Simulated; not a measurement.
Species: C10H8, SMILES `C=C1C=CC2=C1C=CC2=C` with one electron removed (charge 1, multiplicity 2).

Problem. Give a relaxed geometry from PBE-D3(BJ)/def2-SVP.

Solution. the end point of this relaxation (outside a Z-matrix the atoms follow the SMILES, hydrogens last).
Z-matrix (Å, degrees):
```
C
C 1 1.4164
H 2 1.0980 1 127.12
C 2 1.4073 3 125.31 1 -179.99
H 4 1.0994 2 125.50 3 -0.01
C 1 1.4390 2 109.50 3 -179.99
C 6 1.4164 1 109.50 2 -180.00
H 7 1.0980 6 127.12 1 180.00
C 7 1.4073 8 125.31 6 180.00
H 9 1.0994 7 125.50 8 0.00
C 1 1.4651 2 142.54 3 0.01
C 11 1.3616 1 128.86 2 0.00
H 12 1.1009 11 121.42 1 0.00
H 12 1.1012 13 117.57 11 -179.99
C 6 1.4651 7 142.54 8 0.00
C 15 1.3616 6 128.86 7 0.00
H 16 1.1009 15 121.42 6 0.00
H 16 1.1012 17 117.57 15 -180.00
```
